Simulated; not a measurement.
Values are calculated unless marked as measured or tabulated.
Ra LXV, 24 electrons, occupied as [Ar] 3d6. Level of theory: scalar-relativistic Kohn-Sham, exchange-only LDA, spin-polarised, spherical densities, point nucleus; open shells are filled with parallel spins first (spin-orbit coupling, left out, can overturn this in heavy ions) (a radial shooting solver on a logarithmic mesh with Libxc functionals).

Unscreened Slater integrals over Kohn-Sham orbitals (hartree). They are taken over the spin-up orbitals.

integral,value
"F0(3d,3d)",6.5669
"F2(3d,3d)",3.3900
"F4(3d,3d)",2.1919
"F0(3d,3p)",6.1118
"F2(3d,3p)",2.9328
"G1(3d,3p)",3.1341
"G3(3d,3p)",2.0976
"F0(3d,3s)",6.1442
"G2(3d,3s)",2.5242
"F0(3p,3p)",5.8538
"F2(3p,3p)",2.9177
"F0(3p,3s)",5.8692
"G1(3p,3s)",3.8265
"F0(3s,3s)",5.8980

Derived for the open shells (J is the average intra-shell exchange parameter used in DFT+U). 3d: Racah B = F2/49 - 5 F4/441 = 0.04433 hartree, C = 35 F4/441 = 0.1740 hartree, C/B = 3.92, F4/F2 = 0.647, J = (F2 + F4)/14 = 0.3987 hartree.

Run time: the calculation behind this needed 0.13 s of wall time on one thread (processor not recorded).
